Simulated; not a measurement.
At4+, 81 electrons, occupied as [Xe] 4f14 5d10 6s1.5 6p1 5f0.5 (fractional occupations, a model configuration). All-electron calculation, Dirac Kohn-Sham, PBEsol, spin-unpolarised, spherical densities, finite nucleus; open shells are shared between the two j in proportion to 2j + 1; Fermi nuclear charge, rms radius 5.5391 fm. Program: a radial shooting solver on a logarithmic mesh with Libxc functionals.

Spin-orbit splittings of the eigenvalues, e(l+1/2) - e(l-1/2), with zeta = 2 splitting/(2l+1) and mean radii in bohr:

| shell | occ. | splitting (eV) | zeta (eV) | <r> j=l-1/2 | <r> j=l+1/2 |
|---|---|---|---|---|---|
| 2p | 6 | 2598 | 1732 | 0.05197 | 0.06126 |
| 3p | 6 | 585.7 | 390.5 | 0.1560 | 0.1729 |
| 3d | 10 | 123.2 | 49.29 | 0.1498 | 0.1549 |
| 4p | 6 | 146.4 | 97.58 | 0.3633 | 0.3984 |
| 4d | 10 | 27.31 | 10.92 | 0.4000 | 0.4111 |
| 4f | 14 | 6.499 | 1.857 | 0.4148 | 0.4207 |
| 5p | 6 | 29.99 | 20.00 | 0.8335 | 0.9185 |
| 5d | 10 | 4.013 | 1.605 | 1.089 | 1.123 |
| 5f | 0.5 | 0.1895 | 0.05414 | 2.258 | 2.288 |
| 6p | 1 | 4.760 | 3.173 | 2.025 | 2.216 |
| 6d | 0 | 0.5487 | 0.2195 | 2.917 | 2.980 |
| 7p | 0 | 1.406 | 0.9373 | 4.096 | 4.368 |

Time and hardware: the run behind this needed 0.23 s of wall time on one thread (processor not recorded).
